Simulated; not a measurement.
A geometry optimisation was started from the structure below. SiFCl3, start shape: square planar, trans Cl/Cl, Cl/F.

```xyz
5

Si     0.0873     0.0000     0.0000
F      1.7177     0.0000     0.0000
Cl     0.0873     2.0671     0.0000
Cl    -1.9797     0.0000     0.0000
Cl     0.0873    -2.0671     0.0000
```
Charge 0, spin multiplicity 1.

What does the optimisation end at, by B3LYP (VWN5)/def2-TZVP, restricted?

After 5 energy evaluations the energy has fallen by 0.93 kcal/mol and the intended bonds are there, in a shape that is square planar, trans Cl/Cl, Cl/F. The end point (C2v): first-order saddle, 151i cm⁻¹. The lowest imaginary mode moves mainly F2, Cl3, Cl5. The symmetry of the start probably held the run here.
Displaced along the imaginary mode, the structure relaxes by a further 60.1 kcal/mol and now the bonds are those of the previous point, in a shape that is tetrahedral (now against before: Cl–Si 2.03 against 2.09 Å; bond angles differing by up to 72°). The end point (C3v): minimum.

Final distances Si1–F2 1.581 Å, Si1–Cl3 2.028 Å, Si1–Cl4 2.028 Å, Si1–Cl5 2.028 Å; angles at Si1 108, 108, 108, 111, 111, 111°.

Bonds are judged by distance (1.2 times the sum of covalent radii, 1.32 for bridging hydrogen, 1.5 where pieces are held stiffly; atoms across a flat four-ring of two O, N, S or halogen bridges, and doubly bridged s-block atoms, are not joined).
